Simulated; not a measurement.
The geometry has Oh symmetry (within 0.05 Å) and had no frequency check at the DFT level, so a distortion to lower symmetry isn't ruled out.

Species: (HSiO1.5)8 cube (charge 0, multiplicity 1).

Computed with PBE-D3(BJ)/def2-SVP. No frequencies were computed at this level.

Input:
```yaml
crystal:
  periodic: [false, false, false]
  atoms:
    - { symbol: Si, position_ang: [2.176539, -0.000009, 1.53901] }
    - { symbol: Si, position_ang: [0.000017, 2.176536, 1.539014] }
    - { symbol: Si, position_ang: [-2.176528, 0.000014, 1.539025] }
    - { symbol: Si, position_ang: [-0.000006, -2.176531, 1.539022] }
    - { symbol: Si, position_ang: [2.176528, -0.000014, -1.539025] }
    - { symbol: Si, position_ang: [0.000006, 2.176531, -1.539022] }
    - { symbol: Si, position_ang: [-2.176539, 0.000009, -1.53901] }
    - { symbol: Si, position_ang: [-0.000017, -2.176536, -1.539014] }
    - { symbol: O, position_ang: [1.333834, 1.333817, 1.886277] }
    - { symbol: O, position_ang: [1.33382, -1.333824, 1.886282] }
    - { symbol: O, position_ang: [2.667639, -0.000014, -0.000009] }
    - { symbol: O, position_ang: [-1.333807, 1.333831, 1.886286] }
    - { symbol: O, position_ang: [0.000014, 2.667639, -0.000005] }
    - { symbol: O, position_ang: [-1.333821, -1.33381, 1.886291] }
    - { symbol: O, position_ang: [-2.667639, 0.000014, 0.000009] }
    - { symbol: O, position_ang: [-0.000014, -2.667639, 0.000005] }
    - { symbol: O, position_ang: [1.333821, 1.33381, -1.886291] }
    - { symbol: O, position_ang: [1.333807, -1.333831, -1.886286] }
    - { symbol: O, position_ang: [-1.33382, 1.333824, -1.886282] }
    - { symbol: O, position_ang: [-1.333834, -1.333817, -1.886277] }
    - { symbol: H, position_ang: [3.354339, -0.000013, 2.371843] }
    - { symbol: H, position_ang: [0.000026, 3.354335, 2.371849] }
    - { symbol: H, position_ang: [-3.354323, 0.000022, 2.371867] }
    - { symbol: H, position_ang: [-0.000009, -3.354327, 2.371861] }
    - { symbol: H, position_ang: [3.354323, -0.000022, -2.371867] }
    - { symbol: H, position_ang: [0.000009, 3.354327, -2.371861] }
    - { symbol: H, position_ang: [-3.354339, 0.000013, -2.371843] }
    - { symbol: H, position_ang: [-0.000026, -3.354335, -2.371849] }
basis:
  gaussian: { orbitals: def2-svp }
hamiltonian:
  xc: pbe
  dispersion: d3bj
relax:
  max_steps: 150
  f_tol: 0.02
scf:
  lower_state_search: "off"
```

Output:

```
Functional definition: PBE
these checks for a lower state are left out or cut short: stability, starts, cluster_reference, orbital_swaps, neighbouring_geometries, increment
3748 factors; their error is unknown
mean field evaluation 1: about -87598.0272 eV, gradient 1.7e2 eV
mean field evaluation 2: about -87479.2314 eV, gradient 3.0e2 eV
mean field evaluation 4: about -87648.7218 eV, gradient 4.0e0 eV
mean field evaluation 8: about -87648.7846 eV, gradient 1.1e-1 eV
mean field evaluation 16: about -87648.5139 eV, gradient 4.4e-4 eV
mean field -87648.51390901 eV, -3221.0234758597 hartree, gradient 4.1e-6 eV, S^2 0.000000; 0 other end points of the search recorded, 0 dependent functions left out
reference -87648.51396781 eV, -3221.0234780206 hartree; 108, 108 occupied and 244, 244 virtual orbitals, 3748 factors
relax step   1: F+E_penalty+E_count = -87650.00308494 eV  Δ(F+E_penalty+E_count) = +0.000e0 eV  max|allowed force component| = 1.513e0 eV/Å  Δτ_max = 0.0000 Å  (19 SCF iters, accepted)
these checks for a lower state are left out or cut short: stability, starts, cluster_reference, orbital_swaps, neighbouring_geometries, increment
3748 factors; their error is unknown
mean field -87649.51387033 eV, -3221.0602237605 hartree, gradient 8.0e-6 eV, S^2 0.000000; 0 other end points of the search recorded, 0 dependent functions left out
reference -87649.51393002 eV, -3221.0602259538 hartree; 108, 108 occupied and 244, 244 virtual orbitals, 3748 factors
relax step   2: F+E_penalty+E_count = -87650.95949564 eV  Δ(F+E_penalty+E_count) = -9.564e-1 eV  max|allowed force component| = 9.533e-1 eV/Å  Δτ_max = 0.0745 Å  (20 SCF iters, accepted)
these checks for a lower state are left out or cut short: stability, starts, cluster_reference, orbital_swaps, neighbouring_geometries, increment
3748 factors; their error is unknown
mean field evaluation 32: about -87650.1314 eV, gradient 1.0e-1 eV
mean field -87649.85862209 eV, -3221.0728931540 hartree, gradient 1.5e-6 eV, S^2 0.000000; 0 other end points of the search recorded, 0 dependent functions left out
reference -87649.85868233 eV, -3221.0728953676 hartree; 108, 108 occupied and 244, 244 virtual orbitals, 3748 factors
relax step   3: F+E_penalty+E_count = -87651.26314004 eV  Δ(F+E_penalty+E_count) = -3.036e-1 eV  max|allowed force component| = 7.181e-2 eV/Å  Δτ_max = 0.0582 Å  (23 SCF iters, accepted)
these checks for a lower state are left out or cut short: stability, starts, cluster_reference, orbital_swaps, neighbouring_geometries, increment
3748 factors; their error is unknown
mean field -87649.86100799 eV, -3221.0729808340 hartree, gradient 3.8e-6 eV, S^2 0.000000; 0 other end points of the search recorded, 0 dependent functions left out
reference -87649.86106823 eV, -3221.0729830477 hartree; 108, 108 occupied and 244, 244 virtual orbitals, 3748 factors
relax step   4: F+E_penalty+E_count = -87651.26390555 eV  Δ(F+E_penalty+E_count) = -7.655e-4 eV  max|allowed force component| = 1.228e-2 eV/Å  Δτ_max = 0.0024 Å  (13 SCF iters, accepted)
Total energy: -87651.26396579 eV, -3221.1245385822 hartree
Atom 0 at     2.255707    -0.000009     1.595012 Å, force     0.009042    -0.000000     0.006404 eV/Å
Atom 1 at     0.000018     2.255704     1.595016 Å, force     0.000000     0.009043     0.006404 eV/Å
Atom 2 at    -2.255696     0.000015     1.595028 Å, force    -0.009042     0.000000     0.006404 eV/Å
Atom 3 at    -0.000006    -2.255699     1.595024 Å, force    -0.000000    -0.009043     0.006404 eV/Å
Atom 4 at     2.255696    -0.000015    -1.595028 Å, force     0.009042    -0.000000    -0.006404 eV/Å
Atom 5 at     0.000006     2.255699    -1.595024 Å, force     0.000000     0.009043    -0.006404 eV/Å
Atom 6 at    -2.255707     0.000009    -1.595012 Å, force    -0.009042     0.000000    -0.006404 eV/Å
Atom 7 at    -0.000018    -2.255704    -1.595016 Å, force    -0.000000    -0.009043    -0.006404 eV/Å
Atom 8 at     1.359205     1.359188     1.922178 Å, force    -0.006139    -0.006139    -0.008687 eV/Å
Atom 9 at     1.359191    -1.359195     1.922183 Å, force    -0.006139     0.006139    -0.008687 eV/Å
Atom 10 at     2.718388    -0.000014    -0.000009 Å, force    -0.012281     0.000000     0.000000 eV/Å
Atom 11 at    -1.359178     1.359202     1.922187 Å, force     0.006139    -0.006139    -0.008687 eV/Å
Atom 12 at     0.000014     2.718387    -0.000005 Å, force    -0.000000    -0.012281     0.000000 eV/Å
Atom 13 at    -1.359192    -1.359181     1.922193 Å, force     0.006139     0.006139    -0.008687 eV/Å
Atom 14 at    -2.718388     0.000014     0.000009 Å, force     0.012281    -0.000000    -0.000000 eV/Å
Atom 15 at    -0.000014    -2.718387     0.000005 Å, force     0.000000     0.012281    -0.000000 eV/Å
Atom 16 at     1.359192     1.359181    -1.922193 Å, force    -0.006139    -0.006139     0.008687 eV/Å
Atom 17 at     1.359178    -1.359202    -1.922187 Å, force    -0.006139     0.006139     0.008687 eV/Å
Atom 18 at    -1.359191     1.359195    -1.922183 Å, force     0.006139    -0.006139     0.008687 eV/Å
Atom 19 at    -1.359205    -1.359188    -1.922178 Å, force     0.006139     0.006139     0.008687 eV/Å
Atom 20 at     3.464096    -0.000014     2.449470 Å, force    -0.002559     0.000000    -0.001812 eV/Å
Atom 21 at     0.000027     3.464092     2.449476 Å, force    -0.000000    -0.002559    -0.001812 eV/Å
Atom 22 at    -3.464079     0.000023     2.449495 Å, force     0.002559    -0.000000    -0.001812 eV/Å
Atom 23 at    -0.000009    -3.464083     2.449489 Å, force     0.000000     0.002559    -0.001812 eV/Å
Atom 24 at     3.464079    -0.000023    -2.449495 Å, force    -0.002559     0.000000     0.001812 eV/Å
Atom 25 at     0.000009     3.464083    -2.449489 Å, force    -0.000000    -0.002559     0.001812 eV/Å
Atom 26 at    -3.464096     0.000014    -2.449470 Å, force     0.002559    -0.000000     0.001812 eV/Å
Atom 27 at    -0.000027    -3.464092    -2.449476 Å, force     0.000000     0.002559     0.001812 eV/Å
Dipole moment:    -0.000000     0.000000    -0.000000 e Å
Checks for a lower state left out: stability, starts, cluster_reference, orbital_swaps, neighbouring_geometries, increment
```

Cost: about 110 core-seconds (a rough figure).
